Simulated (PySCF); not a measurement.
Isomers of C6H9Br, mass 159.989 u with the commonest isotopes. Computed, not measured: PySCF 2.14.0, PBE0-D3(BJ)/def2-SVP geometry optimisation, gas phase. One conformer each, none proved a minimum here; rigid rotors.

**Question.** Order these by rotational constant C, largest first.
A. `Br[C@@H]1C[C@H]2C[C@@H]1C2`
B. `[Br:1][C:2]1=[CH:3][CH2:4][CH2:5][CH2:6][CH2:7]1` with C2–C3–C4–C5 15°, C3–C4–C5–C6 -45°, C4–C5–C6–C7 61°, C5–C6–C7–C2 -44°
C. `[CH2:1]=[C:2]1[CH2:3][CH2:4][CH2:5][C@@H:6]1[Br:7]` with C1–C2–C3–C4 178°, C2–C3–C4–C5 -24°, C3–C4–C5–C6 37°, C4–C5–C6–Br7 80°

**Answer.** C (1067 MHz), A (1039 MHz), B (790.6 MHz).

**Question.** Order these by rotational constant B, largest first.
A. `[Br:1][C:2]1=[CH:3][CH2:4][CH2:5][CH2:6][CH2:7]1` with C2–C3–C4–C5 15°, C3–C4–C5–C6 -45°, C4–C5–C6–C7 61°, C5–C6–C7–C2 -44°
B. `Br[C@@H]1C[C@H]2C[C@@H]1C2`
C. `[CH2:1]=[C:2]1[CH2:3][CH2:4][CH2:5][C@@H:6]1[Br:7]` with C1–C2–C3–C4 178°, C2–C3–C4–C5 -24°, C3–C4–C5–C6 37°, C4–C5–C6–Br7 80°

**Answer.** C (1354 MHz), B (1074 MHz), A (919.3 MHz).

**Question.** Order these by radius of gyration √(Σ m r²/M), largest first.
A. `[Br:1][C:2]1=[CH:3][CH2:4][CH2:5][CH2:6][CH2:7]1` with C2–C3–C4–C5 15°, C3–C4–C5–C6 -45°, C4–C5–C6–C7 61°, C5–C6–C7–C2 -44°
B. `Br[C@@H]1C[C@H]2C[C@@H]1C2`
C. `[CH2:1]=[C:2]1[CH2:3][CH2:4][CH2:5][C@@H:6]1[Br:7]` with C1–C2–C3–C4 178°, C2–C3–C4–C5 -24°, C3–C4–C5–C6 37°, C4–C5–C6–Br7 80°

**Answer.** A (2.015 Å), B (1.824 Å), C (1.798 Å).

```tsv
SMILES	point group	Ia (u·Å²)	Ib (u·Å²)	Ic (u·Å²)	κ	μa (D)	μb (D)	μc (D)
Br[C@@H]1C[C@H]2C[C@@H]1C2	C1	107.33	470.49	486.32	-0.98	2.12	0.22	0.43
C=C1CCC[C@@H]1Br	C1	187.90	373.18	473.72	-0.65	1.98	0.34	0.68
BrC1=CCCCC1	C1	110.14	549.72	639.23	-0.93	2.07	0.08	0.02
```

Run times: 3 timed runs behind this (PBE0-D3(BJ)/def2-SVP geometry optimisation; inputs of 16 atoms) needed 98 s to 2.6 min of wall time each, on one thread of Arm Neoverse V2 or Intel Xeon Platinum 8259CL (where recorded). Some hosts were shared with other jobs, which can slow a run.
